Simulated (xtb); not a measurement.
Intended: Ge, charge +1, doublet, GFN2-xTB in xtb.

Here is a job for xtb.
```
$ xtb mol.xyz --gfn 2 --uhf 1 --json

# file mol.xyz
1

Ge     0.00000000     0.00000000     0.00000000

# file .CHRG
2
```

The log (banner, timings and long lists left out):

```
   ID    Z sym.   atoms
    1   32 Ge     1

           -------------------------------------------------
          |                Calculation Setup                |
           -------------------------------------------------

           -------------------------------------------------
          |                 G F N 2 - x T B                 |
           -------------------------------------------------

          ...................................................
          :                      SETUP                      :
          :.................................................:
          :  # basis functions                  10          :
          :  # atomic orbitals                   9          :
          :  # shells                            3          :
          :  # electrons                         2          :
          :  max. iterations                   250          :
          :  Hamiltonian                  GFN2-xTB          :
          :  restarted?                      false          :
          :  GBSA solvation                  false          :
          :  PC potential                    false          :
          :  electronic temp.          300.0000000     K    :
          :  accuracy                    1.0000000          :
          :  -> integral cutoff          0.2500000E+02      :
          :  -> integral neglect         0.1000000E-07      :
          :  -> SCF convergence          0.1000000E-05 Eh   :
          :  -> wf. convergence          0.1000000E-03 e    :
          :  Broyden damping             0.4000000          :
          :  net charge                          2          :
          :  unpaired electrons                  1          :
          ...................................................

 iter      E             dE          RMSdq      gap      omega  full diag
   1     -0.3794251 -0.379425E+00  0.177E+01   16.51      16.5  T
   2     -0.3794251  0.000000E+00  0.141E+01   16.63      16.6  T
   3     -0.3794251  0.000000E+00  0.109E+01   16.73      16.7  T
   4     -0.3794251  0.000000E+00  0.871E+00   16.79      16.8  T
   5     -0.3794251  0.000000E+00  0.697E+00   16.83      16.8  T
   6     -0.3794251  0.000000E+00  0.558E+00   16.86      16.9  T
   7     -0.3794251  0.000000E+00  0.446E+00   16.89      16.9  T
   8     -0.3794251  0.000000E+00  0.357E+00   16.91      16.9  T
   9     -0.3794251  0.000000E+00  0.285E+00   16.93      16.9  T
[...]
         :: total energy              -0.379425077329 Eh    ::
[...]

         #    Occupation            Energy/Eh            Energy/eV
      -------------------------------------------------------------
         1        2.0000           -1.8221843             -49.5842 (HOMO)
         2                         -1.1981013             -32.6020 (LUMO)
         3                         -1.1981013             -32.6020
         4                         -1.1981013             -32.6020
         5                         -1.1384540             -30.9789
         6                         -1.1384540             -30.9789
         7                         -1.1384540             -30.9789
         8                         -1.1384540             -30.9789
         9                         -1.1384540             -30.9789
      -------------------------------------------------------------
                  HL-Gap            0.6240830 Eh           16.9822 eV
             Fermi-level           -1.5101428 Eh          -41.0931 eV

     #   Z          covCN         q      C6AA      α(0)
     1  32 Ge       0.000     2.000   287.884    36.820

 Mol. C6AA /au·bohr⁶  :        287.884356
 Mol. C8AA /au·bohr⁸  :      26514.908706
 Mol. α(0) /au        :         36.819857

Wiberg/Mayer (AO) data.
largest (>0.10) Wiberg bond orders for each atom

 ---------------------------------------------------------------------------
     #   Z sym  total        # sym  WBO       # sym  WBO       # sym  WBO
 ---------------------------------------------------------------------------
     1  32 Ge   0.000
 ---------------------------------------------------------------------------

molecular dipole:
                 x           y           z       tot (Debye)
 q only:        0.000       0.000       0.000
   full:        0.000       0.000       0.000       0.000
molecular quadrupole (traceless):
                xx          xy          yy          xz          yz          zz
 q only:        0.000       0.000       0.000       0.000       0.000       0.000
  q+dip:        0.000       0.000       0.000       0.000       0.000       0.000
   full:        0.000       0.000       0.000       0.000       0.000       0.000

           -------------------------------------------------
          | TOTAL ENERGY               -0.379425077329 Eh   |
          | GRADIENT NORM               0.000000000000 Eh/α |
          | HOMO-LUMO GAP              16.982163399302 eV   |
           -------------------------------------------------

normal termination of xtb
```

Problem. Diagnose this run.

Solution. A .CHRG file left from another job sets the charge, as no --chrg was typed. The run ends without an error, but with the wrong result: -0.37943 Eh against -1.33808 Eh for the correct input (601.6 kcal/mol). Signs: gap 16.98 eV in place of 0.00 eV. Mend: delete the file or type --chrg.
```diff
-$ xtb mol.xyz --gfn 2 --uhf 1 --json
+$ xtb mol.xyz --gfn 2 --chrg 1 --uhf 1 --json
-# file .CHRG
-2
-
```
